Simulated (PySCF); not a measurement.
# Electron correlation in At⁺ (astatine, charge +1)

[Xe] 4f14 5d10 6s2 6p4, high-spin 3P determinant. Computed with PySCF 2.14 in cc-pVTZ-PP with ECP60MDF (5s4p3d1f, 39 functions), with a scalar-relativistic core potential. Frozen: 5s2 5p6 5d10; 6 electrons correlated.

MP2 pair energies summed by pair of shells (mhartree):

| pair | energy | share (%) |
| --- | --- | --- |
| 6p-6p | -35.04 | 47.5 |
| 6s-6p | -33.14 | 44.9 |
| 6s-6s | -5.61 | 7.6 |

Total MP2 correlation energy: -73.78 mhartree.

Same-spin part -16.99 and opposite-spin part -56.79 mhartree; SCS-MP2 scales them by 1/3 and 6/5 to -73.81 mhartree.

```csv
level,correlation energy (mhartree)
CCSD,-88.14
(T),-2.05
CCSD(T),-90.19
```

Diagnostics: T1 = 0.0059, D1 = 0.0166, largest double amplitude 0.046.

Spin-orbit coupling is strong in this species (close to jj coupling), so the high-spin LS determinant is a model state, not a physical level.

Cost of the coupled-cluster step: 0.62 s of wall time on 1 thread of Neoverse-N1 (shared host), for 6 correlated electrons.

Spin-orbit coupling is strong in this species, so the high-spin LS determinant is a model state.
